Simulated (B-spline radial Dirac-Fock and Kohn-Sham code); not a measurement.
# Photoemission from Db at 15000 eV, detector at θ = 54.7°, φ = 0°

System: atomic dubnium, configuration 1s2 2s2 2p6 3s2 3p6 3d10 4s2 4p6 4d10 4f14 5s2 5p6 5d10 5f14 6s2 6p6 6d3 7s2 (predicted ground configuration). The computed values come from a radial finite-basis atomic code: Dirac-Hartree-Slater photoionisation with a Latter tail; cross sections with all multipoles, angular parameters from the dipole term and its interference with E2. Thresholds are orbital energies of the model. For linearly polarised light dσ/dΩ = σ/(4π) [1 + β P₂(cos θ) + (δ + γ cos²θ) sin θ cos φ], with θ from the polarisation vector and φ the angle between the beam and the projection of the electron momentum on the plane normal to the polarisation. The dipole factor is 1 + βP₂ and the non-dipole term is the rest of the bracket. Open shells are filled statistically over j.

Input of the calculation (task.json; shells as n, l, electrons):

```json
{"items": [{
  "Z": 105,
  "q": 0,
  "cfg": [[1, 0, 2], [2, 0, 2], [2, 1, 6], [3, 0, 2], [3, 1, 6], [3, 2, 10], [4, 0, 2], [4, 1, 6], [4, 2, 10], [4, 3, 14], [5, 0, 2], [5, 1, 6], [5, 2, 10], [5, 3, 14], [6, 0, 2], [6, 1, 6], [6, 2, 3], [7, 0, 2]],
  "A": 268,
  "rrms": 5.9599,
  "do": "xps",
  "hv": [57.5, 58.8, 60, 62.8, 71.6, 75.5, 82.1, 105.0, 114.0, 175.0, 277.0, 288.0, 377.0, 526.0, 546.0, 892.0, 1020.0, 1140.0, 1190.0, 1253.6, 1486.9, 2984.4, 3180.0, 4000, 4070.0, 5414.7, 7230.0, 11700.0, 12000, 15000]
}]}
```

Launch: `python xray2_run.py task.json out`

```tsv
subshell	threshold (eV)	σ (kb)	β	γ	δ	dipole factor	non-dipole term	dσ/dΩ (kb/sr)
3s	8426.1	2.96	1.60	0.64	-0.015	1.001	+0.162	0.274
3p1/2	7997.2	4.60	1.56	0.05	-0.011	1.001	+0.005	0.368
3p3/2	6172.8	8.56	1.65	0.08	0.050	1.001	+0.064	0.726
3d3/2	5489.2	6.14	1.36	1.11	0.191	1.001	+0.459	0.714
3d5/2	5152.1	7.34	1.23	1.33	0.190	1.001	+0.518	0.888
4s	2324.0	0.974	1.66	0.05	-0.017	1.001	-0.002	0.0775
4p1/2	2117.3	1.34	1.66	0.20	-0.014	1.001	+0.043	0.111
4p3/2	1608.7	2.32	1.76	0.37	0.048	1.002	+0.139	0.211
4d3/2	1281.2	1.48	1.43	1.44	0.155	1.001	+0.518	0.178
4d5/2	1193.3	1.77	1.21	1.54	0.174	1.001	+0.563	0.220
4f5/2	760.6	0.266	0.83	1.99	0.458	1.001	+0.916	0.0406
4f7/2	735.3	0.308	0.77	1.98	0.482	1.001	+0.932	0.0474
5s	562.3	0.290	1.67	-0.04	-0.018	1.001	-0.025	0.0225
5p1/2	473.0	0.373	1.68	0.27	-0.015	1.001	+0.061	0.0316
5p3/2	334.6	0.619	1.78	0.45	0.046	1.002	+0.159	0.0572
5d3/2	203.0	0.340	1.44	1.50	0.147	1.001	+0.529	0.0414
5d5/2	182.7	0.401	1.21	1.58	0.171	1.001	+0.571	0.0502
5f5/2	32.53	0.0439	0.82	1.98	0.451	1.001	+0.908	0.00667
5f7/2	28.93	0.0497	0.76	1.97	0.476	1.001	+0.925	0.00762
6s	89.04	0.0632	1.67	-0.06	-0.018	1.001	-0.030	0.00488
6p1/2	60.07	0.0700	1.68	0.29	-0.015	1.001	+0.066	0.00595
6p3/2	36.04	0.0987	1.78	0.46	0.046	1.002	+0.164	0.00915
6d3/2	5.95	0.00723	1.44	1.51	0.145	1.001	+0.531	0.000882
6d5/2	4.60	0.00733	1.20	1.59	0.170	1.001	+0.573	0.000918
7s	8.01	0.00630	1.67	-0.06	-0.018	1.001	-0.031	0.000486
```
